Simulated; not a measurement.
Results of a calculation; reference values are marked as such.
Pu40+, configuration [Kr] 4d10 4f8. Code: a radial shooting solver on a logarithmic mesh with Libxc functionals. Model: Dirac Kohn-Sham, BLYP, spin-unpolarised, spherical densities, finite nucleus; open shells fill j = l - 1/2 first; Fermi nuclear charge, rms radius 5.8948 fm.

Normalised radial functions P(r) = r R(r) (large component), r in bohr:

r          4f5/2
0.002015  0.0000
0.002888  0.0000
0.00414   0.0000
0.005934  0.0001
0.008505  0.0003
0.01229   0.0012
0.01761   0.0041
0.02525   0.0137
0.03618   0.0434
0.05186   0.1268
0.07494   0.3371
0.1074    0.7496
0.154     1.3544
0.2207    1.8646
0.3163    1.8031
0.457     1.0743
0.655     0.3342
0.9388    0.0408

4f5/2: eigenvalue -1828.5 eV, 0 radial nodes, <r> = 0.304 bohr, 90 % of the charge inside 0.458 bohr.

Cost: the calculation behind this took 0.12 s of wall time on one thread (processor not recorded).
